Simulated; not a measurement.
Problem. All-electron atom: Cf+ in [Rn] 5f9 6d1 7s1 (not the ground configuration). All-electron calculation, scalar-relativistic Kohn-Sham, PBE, spin-polarised, spherical densities, finite nucleus; open shells are filled with parallel spins first (spin-orbit coupling, left out, can overturn this in heavy ions); Fermi nuclear charge, rms radius 5.84 fm (estimated from 0.836 A^(1/3) + 0.57 fm). Program: a radial shooting solver on a logarithmic mesh with Libxc functionals. Some entries of the table are withheld. Estimate them.

orbital,occ.,eigenvalue (eV),r(max) (bohr),<r> (bohr)
1s up,1,-135497.4,0.007212,0.01240
1s down,1,-135497.4,0.007212,0.01240
2s up,1,-25979.07,0.04370,0.05199
2s down,1,-25979.03,0.04370,0.05199
2p up,3,-21079.35,0.03806,0.04935
2p down,3,-21079.31,0.03806,0.04935
3s up,1,-6699.170,0.1242,0.1343
3s down,1,-6698.500,0.1242,0.1343
3p up,3,-5358.558,0.1286,0.1400
3p down,3,-5357.848,0.1286,0.1400
3d up,5,-4304.509,0.1055,0.1278
3d down,5,-4303.943,0.1055,0.1278
4s up,1,-1776.405,0.2757,0.2889
4s down,1,-1775.969,0.2758,0.2890
4p up,3,-1339.449,0.2978,0.3140
4p down,3,-1339.088,0.2978,0.3140
4d up,5,-938.1686,0.3003,0.3247
4d down,5,-937.7627,0.3003,0.3246
4f up,7,-527.3250,0.2576,0.3156
4f down,7,-526.6785,0.2577,0.3156
5s up,1,-414.0623,0.5639,0.5898
5s down,1,-411.9998,0.5632,0.5888
5p up,3,-275.1482,0.6299,0.6672
5p down,3,-272.5090,0.6289,0.6658
5d up,5,-139.3862,0.7039,0.7721
5d down,5,-136.2879,0.7023,0.7706
6s up,1,-67.5465,1.181,1.289
6s down,1,-64.6110,1.184,1.295
6p up,3,-34.5434,(1),1.619
6p down,3,-32.1385,(2),1.631
5f up,7,-16.0565,0.8650,1.136
5f down,2,-12.9118,0.8634,1.153
7s up,1,-10.7189,2.985,3.396
7s down,0,-9.0254,3.030,3.433
6d up,1,-8.3543,2.122,(3)
6d down,0,-6.5481,2.147,(4)

Solution. 
(1) 6p up r(max) (bohr): 1.426
(2) 6p down r(max) (bohr): 1.434
(3) 6d up <r> (bohr): 2.739
(4) 6d down <r> (bohr): 2.798

The run behind this took 0.29 s on one thread (processor not recorded).
